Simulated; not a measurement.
Pu+, 93 electrons, occupied as [Rn] 5f3 6d2 7s1 7p1 (not the ground configuration).

All-electron calculation, Dirac Kohn-Sham, LDA (Slater exchange, Perdew-Wang correlation), spin-unpolarised, spherical densities, finite nucleus; open shells fill j = l - 1/2 first; Fermi nuclear charge, rms radius 5.8948 fm. Program: a radial shooting solver on a logarithmic mesh with Libxc functionals.

Energy parts (eV):
total: -806932.46
kinetic: 997994.10
electron-nucleus: -2090189.81
Hartree: 298386.66
exchange-correlation: -13123.41

Orbitals (lengths in bohr, moments of r in powers of bohr; <r^-3> diverges for s and p1/2):
| orbital | occ. | eigenvalue (eV) | <r^-3> | small-component weight |
|---|---|---|---|---|
| 1s1/2 | 2 | -121802.1 | - | 1.34e-01 |
| 2s1/2 | 2 | -22955.60 | - | 3.17e-02 |
| 2p1/2 | 2 | -22185.87 | - | 3.19e-02 |
| 2p3/2 | 4 | -17929.68 | 38190 | 2.67e-02 |
| 3s1/2 | 2 | -5851.363 | - | 1.09e-02 |
| 3p1/2 | 2 | -5493.755 | - | 1.09e-02 |
| 3p3/2 | 4 | -4507.752 | 9559 | 9.35e-03 |
| 3d3/2 | 4 | -3932.944 | 1706 | 9.25e-03 |
| 3d5/2 | 6 | -3735.089 | 1296 | 8.88e-03 |
| 4s1/2 | 2 | -1524.586 | - | 3.99e-03 |
| 4p1/2 | 2 | -1361.168 | - | 3.90e-03 |
| 4p3/2 | 4 | -1100.973 | 2552 | 3.31e-03 |
| 4d3/2 | 4 | -838.5473 | 429.7 | 3.10e-03 |
| 4d5/2 | 6 | -790.9877 | 317.3 | 2.96e-03 |
| 4f5/2 | 6 | -445.4654 | 79.45 | 2.62e-03 |
| 4f7/2 | 8 | -432.8315 | 74.14 | 2.56e-03 |
| 5s1/2 | 2 | -358.3503 | - | 1.32e-03 |
| 5p1/2 | 2 | -293.3769 | - | 1.23e-03 |
| 5p3/2 | 4 | -229.4556 | 625.3 | 1.02e-03 |
| 5d3/2 | 4 | -133.4031 | 88.50 | 8.25e-04 |
| 5d5/2 | 6 | -123.7783 | 64.47 | 7.80e-04 |
| 5f5/2 | 3 | -21.4790 | 8.458 | 4.06e-04 |
| 5f7/2 | 0 | -20.1957 | 7.741 | 3.90e-04 |
| 6s1/2 | 2 | -66.5189 | - | 3.43e-04 |
| 6p1/2 | 2 | -46.5999 | - | 2.82e-04 |
| 6p3/2 | 4 | -35.0068 | 109.4 | 2.18e-04 |
| 6d3/2 | 2 | -12.3090 | 8.881 | 1.08e-04 |
| 6d5/2 | 0 | -11.3682 | 6.213 | 9.81e-05 |
| 7s1/2 | 1 | -12.0094 | - | 5.92e-05 |
| 7p1/2 | 1 | -7.9198 | - | 4.06e-05 |
| 7p3/2 | 0 | -6.5243 | 13.42 | 3.20e-05 |

The highest occupied level is 7p1/2 at -7.920 eV. The configuration is held as typed, so some empty levels lie below it. The density falls to 0.001 e/bohr^3 at r = 5.04 bohr.

Run time: the calculation behind this took 0.28 s (wall time) on one thread (processor not recorded).
